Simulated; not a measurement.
Species: the dubnium ion Db2+. Configuration: [Rn] 5f14 6d2 7s1 (the NIST ground configuration). Calculated with a radial shooting solver on a logarithmic mesh with Libxc functionals: scalar-relativistic Kohn-Sham, PBE, spin-unpolarised, spherical densities, finite nucleus; Fermi nuclear charge, rms radius 5.96 fm (estimated from 0.836 A^(1/3) + 0.57 fm); hard spherical wall at 15 bohr.

Local quantities along the radius. ELF = 1/(1 + alpha^2) is the electron localisation function; alpha = (tau - tau_W)/tau_unif compares the Pauli kinetic energy density with that of the uniform gas; -r V(r) is the screened charge that the Kohn-Sham potential presents (atomic units). tau is taken from the large components.

r (bohr),ELF,alpha,-r V(r)
0.0009083,1.000,0.01772,104.3
0.001251,1.000,0.02237,104.0
0.001723,0.999,0.02974,103.6
0.002372,0.998,0.04231,103.1
0.003293,0.996,0.06653,102.3
0.004535,0.987,0.1159,101.4
0.006245,0.950,0.2302,100.1
0.0086,0.793,0.5112,98.46
0.01184,0.464,1.076,96.31
0.01631,0.339,1.397,93.56
0.02246,0.543,0.9166,90.14
0.03093,0.744,0.5873,85.86
0.0426,0.648,0.7373,80.61
0.05866,0.358,1.340,74.31
0.08143,0.546,0.9112,66.89
0.1121,0.683,0.6810,58.72
0.1544,0.351,1.360,49.81
0.2127,0.573,0.8628,40.75
0.2929,0.669,0.7041,31.96
0.4033,0.291,1.561,23.98
0.5555,0.609,0.8013,17.10
0.7649,0.554,0.8973,11.31
1.053,0.469,1.063,7.285
1.451,0.497,1.007,4.875
1.998,0.290,1.564,3.544
2.773,0.182,2.117,2.901
3.819,0.136,2.518,2.560
5.26,0.019,7.205,2.384
7.243,0.000,66.92,2.140

On this mesh the ELF has minima near r = 0.016, 0.059, 0.15, 0.40 bohr, which separate the shells, and maxima near 0.031 (0.74), 0.11 (0.68), 0.25 (0.70), 0.65 (0.63), 1.2 (0.50).

The calculation behind this took 0.26 s of wall time on one thread (processor not recorded).
